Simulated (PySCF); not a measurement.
Excitation energies in several basis sets

Cyclohexylamine, C₆H₁₃N.
Numbering: `[NH2:1][CH:2]1[CH2:3][CH2:4][CH2:5][CH2:6][CH2:7]1` (hydrogens: H8, H9 on N1; H10 on C2; H11, H12 on C3; H13, H14 on C4; H15, H16 on C5; H17, H18 on C6; H19, H20 on C7)

TDDFT with PBE0 (PySCF), vertical singlets, core orbitals frozen in the response, spherical d and f functions. Isolated species at its PBE0-D3(BJ)/def2-SVP geometry (one conformer only).

Q: Compare 6-31G*, 6-31+G*, def2-SVP, def2-SVPD, aug-cc-pVDZ and def2-TZVP for this molecule.

A: 

```
      basis  functions  diffuse  S1 (eV)  S2 (eV)  S3 (eV)  S4 (eV)  S5 (eV)  LUMO (eV)  α (au)
     6-31G*        124       no     7.47     8.08     8.27     9.21     9.58       2.64    68.1
    6-31+G*        152      yes     5.84     6.40     6.48     6.73     7.27       0.36    76.1
   def2-SVP        163       no     6.90     7.35     7.55     8.28     8.85       1.77    70.7
  def2-SVPD        244      yes     6.33     6.82     6.92     7.31     7.90       0.78    79.4
aug-cc-pVDZ        278      yes     5.63     6.04     6.17     6.40     6.88      -0.07    81.7
  def2-TZVP        295       no     6.50     7.02     7.19     7.78     8.33       1.14    78.1
```

States are compared by their number. Against the largest diffuse basis here (aug-cc-pVDZ, itself not a converged limit), sets without diffuse functions differ by up to 1.84 eV in S1 and 2.70 eV in S5; the smaller diffuse sets differ by up to 0.70 and 1.02 eV. State by state, the largest deviation of a set without diffuse functions is S1 1.84, S2 2.04, S3 2.11, S4 2.81, S5 2.70 eV. The same number needn't mean the same state in each row. Against aug-cc-pVDZ the polarisability deviates by -17% in 6-31G*, -7% in 6-31+G*, -14% in def2-SVP, -3% in def2-SVPD, -4% in def2-TZVP. A single + in a Pople set puts diffuse functions on heavy atoms only.

Wall time of the runs with 20 atoms in the input: TDDFT PBE0/6-31G*, 20 s; TDDFT PBE0/6-31+G*, 27 s; TDDFT PBE0/def2-SVP, 28 s; TDDFT PBE0/aug-cc-pVDZ, 59 s; TDDFT PBE0/def2-TZVP, 74 s; TDDFT PBE0/def2-SVPD, 1.7 min. They ran on one thread (processor not recorded). This isn't a like-for-like benchmark.
